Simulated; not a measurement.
A set of 12 reactions (group exchange), with CCSD(T)/CBS values in kJ/mol:

| reaction | ΔE |
| --- | --- |
| `N=C(S)[SiH2]O` + `[CH3][Al]([OH])[SH]` → `[CH3][Al]([OH])[SiH2]O` + `N=C(S)S` | 180.9 |
| `[SbH2][I]` + `N[SiH](F)OCF` → `N[SiH](F)[O][SbH2]` + `FCI` | 75.5 |
| `[SiH3][SiH2]Cl` + `C[SiH]1[BH][AlH]1` → `C[Si]1([SiH3])[BH][AlH]1` + `[SiH3]Cl` | -53.4 |
| `C[N](C)[Hf]([F])([SH])[Cl]` + `C/N=C/[SeH]` → `C[N](C)[Hf]([F])([Cl])[SeH]` + `C/N=C/S` | -15.2 |
| `N[SiH2][TeH]` + `C#CN` → `NC#C[TeH]` + `N[SiH3]` | 87.0 |
| `C[S][Mg][O][SiH3]` + `C#CC=C` → `C#CC(=C)[SiH3]` + `C[S][Mg][OH]` | 122.1 |
| `[SeH]C1CO1` + `C=CC=[Se]` → `C=CC(=[Se])[SeH]` + `C1CO1` | -27.5 |
| `CBCN` + `C=CC=[Se]` → `CBC=[Se]` + `C=CCN` | 4.8 |
| `B[SiH2][SiH2]O` + `C[SiH3]` → `B[SiH2]C[SiH3]` + `O[SiH3]` | 2.0 |
| `C[SiH](N)[AlH2]` + `CC(C)S` → `C[C](C)([AlH2])S` + `C[SiH2]N` | 7.0 |
| `OC(S)O[SiH3]` + `C[AsH]C` → `C[AsH][SiH3]` + `COC(O)S` | 116.7 |
| `C[SiH](F)N[SiH2]F` + `C=C` → `C=C[SiH](F)N[SiH2]F` + CH₄ | -6.3 |

Computed with an electronic-structure code on PBE0-D4/def2-TZVP structures; ΔE is electronic, products minus reactants. CCSD(T)/CBS is the MP2 limit (def2-TZVPP, def2-QZVPP) plus CCSD(T) − MP2 in def2-TZVPP, frozen cores. This one scheme is used for every species. Double bonds are as drawn, so ΔE can hold a change between cis and trans. DFT in def2-TZVPP. B3LYP here is the variant with VWN-RPA as its local correlation; programs differ in this. def2 core potentials past Kr. For As, Hf, I, Mg, Sb, Se, Te outer-core shells are correlated without core-valence functions, which leaves a few kJ/mol of doubt a bond. Scalar relativity is left out up to krypton. One conformer a species, not always the lowest. Close contacts that the SMILES don't draw, and that count in the energies: H···Al 1.90 Å in `C[Si]1([SiH3])[BH][AlH]1`.

**Question.** Give the mean, mean absolute and largest difference (level minus CCSD(T)/CBS, kJ/mol) for: PBE-D4, r2SCAN-D4, B3LYP-D4, B2PLYP, r2SCAN, PBE0, B3LYP, MP2/def2-TZVPP, SCS-MP2/def2-TZVPP, HF/def2-QZVPP, MP2/def2-QZVPP, SCS-MP2/def2-QZVPP, MP2/CBS(def2), CCSD/CBS(def2). (Best estimate.)

**Answer.** The calculation gave: 
```
             level  mean  mean absolute  largest
            PBE-D4  -3.1            8.7    -22.0
         r2SCAN-D4  -0.4            4.1     11.8
          B3LYP-D4   0.0            4.4      7.4
            B2PLYP   0.7            2.5     -6.7
            r2SCAN   0.0            4.1     12.3
              PBE0   0.7            7.2    -15.4
             B3LYP   2.2            6.1     10.2
    MP2/def2-TZVPP  -2.0            4.8     -9.1
SCS-MP2/def2-TZVPP  -1.3            3.9    -10.2
     HF/def2-QZVPP   7.9           10.4     26.8
    MP2/def2-QZVPP  -1.8            4.4    -10.2
SCS-MP2/def2-QZVPP  -0.8            3.7      8.5
     MP2/CBS(def2)  -1.6            4.7    -10.5
    CCSD/CBS(def2)   1.7            2.0      4.7
```

The largest T1 diagnostic in the set is 0.018, for `CBC=[Se]` (customary mark 0.02).

CCSD(T)/CBS is a level of theory with its own doubt, and the functionals carry their triple-zeta basis error, so these figures describe this set and don't rank the functionals.

Wall-clock times of runs on species here (4 to 14 atoms): PBE-D4/def2-TZVPP single point (47 runs), 0.3 to 8 s each on 2 to 4 threads, plus one NVIDIA H100 GPU for 4 of the runs; B3LYP-D4/def2-TZVPP single point (47 runs), 0.4 s to 2.3 min each on 2 to 4 threads, plus one NVIDIA H100 GPU for 4 of the runs; r2SCAN-D4/def2-TZVPP single point (47 runs), 0.6 to 8.5 s each on 2 to 4 threads, plus one NVIDIA H100 GPU for 4 of the runs; CCSD(T)/def2-QZVPP single point (5 runs), 4.8 s to 2.9 min each on 2 to 4 threads, plus one NVIDIA H100 GPU for one of the runs; PBE0-D4/def2-TZVP relaxation (47 runs), 0.85 s to 3.1 min each on 2 to 4 threads, plus one NVIDIA H100 GPU for 5 of the runs; PBE0-D4/def2-TZVP vibrational analysis (37 runs), 1.7 s to 3.8 min each on 2 to 4 threads, plus one NVIDIA H100 GPU for 4 of the runs. They ran on various AMD EPYC, Arm Neoverse and Intel Xeon processors (where recorded). Some hosts and some GPUs were shared with other jobs. The program was a development build.
